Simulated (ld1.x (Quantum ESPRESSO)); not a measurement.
## Pseudopotential generation for gallium (Ga): PAW, PBEsol, scalar-relativistic.

Input for ld1.x (Quantum ESPRESSO) 7.5:

```
&input
   title='Ga', zed=31., rel=1, dft='PBESOL', iswitch=3,
   config='[Ar] 3d10 4s1.75 4p1.25',
   nld=3, rlderiv=1.90, eminld=-3.0, emaxld=5.0, deld=0.02
 /
 &inputp
   pseudotype=3, lpaw=.true., tm=.true., lloc=-1, rcloc=0.85,
   nlcc=.true., new_core_ps=.true., rcore=0.50,
   which_augfun='PSQ', rmatch_augfun_nc=.true.,
   file_pseudopw='Ga.UPF', file_wfcaegen='ae.wfc', file_wfcncgen='nc.wfc', file_beta='beta', file_chi='chi', file_wfcusgen='us.wfc'
 /
6
4S  1  0   1.75   0.00  1.45  1.70  0.0
4S  1  0   0.00   0.60  1.45  1.70  0.0
4P  2  1   1.25   0.00  1.55  1.75  0.0
4P  2  1   0.00   1.10  1.55  1.75  0.0
3D  3  2  10.00   0.00  0.60  0.75  0.0
3D  3  2   0.00   3.70  0.60  0.75  0.0
 &test
   configts(1)='3d10 4s1.75 4p1.25'
 /
```

Command:

```bash
ld1.x < Ga.in > Ga.out
```

Output (shortened: banner, matrices, multipoles, cross overlaps and the repeated all-electron block are left out):

```
[... start of the log left out ...]
     s(3D/3D) =  1.000000  <r> =   0.8098  <r2> =    0.8605  r(max) =   0.5305
     s(4S/4S) =  1.000000  <r> =   2.3273  <r2> =    6.2991  r(max) =   1.8984
     s(4P/4P) =  1.000000  <r> =   3.3342  <r2> =   13.3999  r(max) =   2.4993

     ------------------------ End of All-electron run ------------------------

     --------------------- Generating PAW atomic setup --------------------

      Generating local potential from pseudized AE potential:
      Matching radius rcloc =   0.8500

      Local pseudo, rcloc= 0.853 Estimated cut-off energy=    33.95 Ry

      Computing core charge for nlcc:

       r > 0.50 : true rho core
      Core charge pseudized with two Bessel functions
      Integrated core pseudo-charge :   9.00
      Wfc-us  4S rcutus= 1.718  Estimated cut-off energy=    14.59 Ry
      Wfc-us  4S rcutus= 1.718  Estimated cut-off energy=    16.44 Ry
      Wfc-us  4P rcutus= 1.761  Estimated cut-off energy=    22.79 Ry
      Wfc-us  4P rcutus= 1.761  Estimated cut-off energy=    24.44 Ry
      Wfc-us  3D rcutus= 0.753  Estimated cut-off energy=   200.20 Ry
      Wfc-us  3D rcutus= 0.753  Estimated cut-off energy=   226.94 Ry

     Required augmentation: PSQ   radius:    1.750000

     Q pseudized with Bessel functions
     Expected ecutrho=    1195.5371 due to l1=  2   l2=  2

 %%%%%%%%%%%%%%%%%%%%%%%%%%%%%%%%%%%%%%%%%%%%%%%%%%%%%%%%%%%%%%%%%%%%%%%%%%%%%%
     Error in routine new_paw_hamiltonian (1):
     negative rho
 %%%%%%%%%%%%%%%%%%%%%%%%%%%%%%%%%%%%%%%%%%%%%%%%%%%%%%%%%%%%%%%%%%%%%%%%%%%%%%

     stopping ...
```

The run stopped because the spherical valence density built from the smooth waves and the augmentation charge turned negative at some radius.

The run took about 0.16 s on one core of a shared server CPU.
